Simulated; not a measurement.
Input (PBE0/def2-TZVPD):

Input:
```yaml
crystal:
  periodic: [false, false, false]
  atoms:
    - {symbol: C, position_ang: [-2.26223709, -0.10724821, -0.05405423]}
    - {symbol: C, position_ang: [-0.77427014, -0.15619781, 0.09161600]}
    - {symbol: C, position_ang: [-0.02846144, -0.97415679, 0.89580600]}
    - {symbol: C, position_ang: [1.38504663, -0.75285681, 0.78739689]}
    - {symbol: C, position_ang: [1.82344582, 0.23121678, -0.08984316]}
    - {symbol: S, position_ang: [0.34607524, 0.86923333, -0.77764906]}
    - {symbol: H, position_ang: [-2.67690430, 0.87302419, 0.21154013]}
    - {symbol: H, position_ang: [-2.73589117, -0.84876885, 0.59727969]}
    - {symbol: H, position_ang: [-2.58962956, -0.31703641, -1.07983506]}
    - {symbol: H, position_ang: [-0.48139608, -1.71704952, 1.54980464]}
    - {symbol: H, position_ang: [2.08547466, -1.34244566, 1.37806655]}
basis:
  gaussian:
    orbitals: def2-TZVPD
hamiltonian:
  xc: {name: PBE0}
total_charge: -1
output: {forces: true}
```

Output:

```
WARN dft: RAYON_NUM_THREADS=4 ignored (pool sized by the plan → 4); use --threads N
Functional definition: PBE0
integrals: 0.24 GiB planned
1440 factors; their error is unknown
mean field: 2.16 GiB planned
mean field evaluation 1: about -16084.4451 eV, gradient 5.8e1 eV
mean field evaluation 2: about -16034.1783 eV, gradient 1.2e2 eV
mean field evaluation 4: about -16092.6772 eV, gradient 1.1e1 eV
mean field evaluation 8: about -16093.0408 eV, gradient 2.9e-1 eV
mean field evaluation 16: about -16093.0619 eV, gradient 7.0e-3 eV
mean field -16093.06185613 eV, -591.4091149437 hartree, gradient 2.7e-5 eV, S^2 0.000000; 0 other end points of the search recorded, 0 dependent functions left out
the calculation of the forces begins
reference -16093.06190062 eV, -591.4091165787 hartree; 26, 26 occupied and 250, 250 virtual orbitals, 1440 factors
Total energy: -16093.06190062 eV, -591.4091165787 hartree
Atom 0 at    -2.262237    -0.107248    -0.054054 Å, force     0.129543     0.012281    -0.002563 eV/Å
Atom 1 at    -0.774270    -0.156198     0.091616 Å, force     0.105898     0.097368    -0.082572 eV/Å
Atom 2 at    -0.028461    -0.974157     0.895806 Å, force     0.118936     0.170531    -0.149114 eV/Å
Atom 3 at     1.385047    -0.752857     0.787397 Å, force    -0.172170     0.109560    -0.112601 eV/Å
Atom 4 at     1.823446     0.231217    -0.089843 Å, force    -0.298997     0.033559    -0.051133 eV/Å
Atom 5 at     0.346075     0.869233    -0.777649 Å, force     0.088500    -0.376252     0.352714 eV/Å
Atom 6 at    -2.676904     0.873024     0.211540 Å, force     0.006906     0.015665     0.008666 eV/Å
Atom 7 at    -2.735891    -0.848769     0.597280 Å, force     0.005886    -0.016701     0.015789 eV/Å
Atom 8 at    -2.589630    -0.317036    -1.079835 Å, force     0.008556    -0.006839    -0.015754 eV/Å
Atom 9 at    -0.481396    -1.717050     1.549805 Å, force    -0.023152    -0.028950     0.025115 eV/Å
Atom 10 at     2.085475    -1.342446     1.378067 Å, force     0.030092    -0.010222     0.011454 eV/Å
Dipole moment:    -1.275124    -0.275868     0.168048 e Å
```
